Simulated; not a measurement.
The numbers below are computed, except where a source is named.
Effect of the nuclear size on the hassium ion Hs+, [Rn] 5f14 6d5 7s2. Level of theory: Dirac Kohn-Sham, PBE, spin-unpolarised, spherical densities, finite nucleus; open shells are shared between the two j in proportion to 2j + 1; Fermi nuclear charge, rms radius 5.97 fm (a radial shooting solver on a logarithmic mesh with Libxc functionals). The rms radius is varied about that value; shifts are against it.

rms radius (fm)	total energy shift (eV)	density at nucleus (e/bohr^3)	1s1/2 shift (meV)	2s1/2 shift (meV)	6s1/2 shift (meV)	6p1/2 shift (meV)	7s1/2 shift (meV)	6d5/2 shift (meV)	7p1/2 (empty) shift (meV)
5.1074	-481	2.804e+07	-175000	-35500	-154	-12.5	-16.9	7.52	1.24
5.3938	-322	2.678e+07	-117000	-23700	-103	-8.36	-11.3	5.04	0.831
5.9666	0	2.46e+07	0.000	0.000	0.000	0.000	0.000	0.000	0.000
6.5454	331	2.275e+07	120000	24300	106	8.66	11.6	-5.17	-0.845
6.5931	358	2.261e+07	130000	26400	115	9.38	12.6	-5.60	-0.915

Slopes of the eigenvalues against <r^2> in GHz/fm^2, as finite differences over the two radii next to the reference (eigenvalue slopes, not the field-shift constants of lines): 1s1/2 4170000, 2s1/2 846000, 6s1/2 3670, 6p1/2 299, 7s1/2 403, 6d5/2 -179, 7p1/2 (empty) -29.5.

Cost: 5 timed runs behind this took 0.31 to 0.34 s of wall time each (median 0.31 s), on one thread (processor not recorded).
